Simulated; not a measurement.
`B1N[SiH2]1` + `C=CCOC(C)=O` → `CB1N[SiH2]1` + `C=CCOC=O`  (formal exchange of groups at a B–H bond)

Gas-phase electronic energies from the program, PBE0-D4/def2-TZVP geometries. CCSD(T)/CBS adds triple-zeta CCSD(T) − MP2 to the extrapolated MP2 energy (def2 sets, frozen cores). DFT in def2-TZVPP. B3LYP here is the variant with VWN-RPA as its local correlation; programs differ in this. One conformer a species, not always the lowest.

| level | ΔE (kJ/mol) | difference from CCSD(T)/CBS |
| --- | --- | --- |
| PBE-D4 | -24.4 | -5.6 |
| r2SCAN-D4 | -21.2 | -2.4 |
| PBE0-D4 | -22.0 | -3.2 |
| B3LYP-D4 | -21.1 | -2.3 |
| ωB97X-V | -17.0 | 1.8 |
| ωB97M-V | -18.9 | -0.1 |
| B2PLYP | -22.2 | -3.4 |
| PBE | -26.0 | -7.2 |
| r2SCAN | -21.7 | -2.9 |
| PBE0 | -23.2 | -4.4 |
| B3LYP | -23.4 | -4.6 |
| HF/def2-TZVPP | -16.5 | 2.3 |
| MP2/def2-TZVPP | -21.6 | -2.8 |
| SCS-MP2/def2-TZVPP | -20.3 | -1.5 |
| CCSD/def2-TZVPP | -19.6 | -0.8 |
| CCSD(T)/def2-TZVPP | -19.5 | -0.7 |
| HF/def2-QZVPP | -16.3 | 2.5 |
| MP2/def2-QZVPP | -21.1 | -2.3 |
| SCS-MP2/def2-QZVPP | -19.9 | -1.1 |
| HF/CBS(def2) | -16.3 | 2.5 |
| MP2/CBS(def2) | -20.8 | -2.0 |
| CCSD/CBS(def2) | -18.9 | -0.1 |
| CCSD(T)/CBS | -18.8 | 0 |

Largest T1 diagnostic among the species: 0.014.

In def2-TZVPP, CCSD(T) changes the Hartree–Fock value by −3.1 kJ/mol (the triples alone add +0.1 kJ/mol) and MP2 changes it by −5.1 kJ/mol.

CCSD(T)/CBS has its own doubt, a few kJ/mol and more with outer-core shells, so smaller differences from it don't rank the levels.

Wall-clock times of runs on species here (7 to 15 atoms): PBE0-D4/def2-TZVPP single point (4 runs), 1.6 to 2.8 s each on 2 to 4 threads, plus one NVIDIA H100 GPU for one of the runs; PBE0-D4/def2-TZVP vibrational analysis (3 runs), 46 s to 2 min each on 2 to 4 threads. They ran on various AMD EPYC and Arm Neoverse processors (where recorded). Some hosts and some GPUs were shared, and the program was a development build.
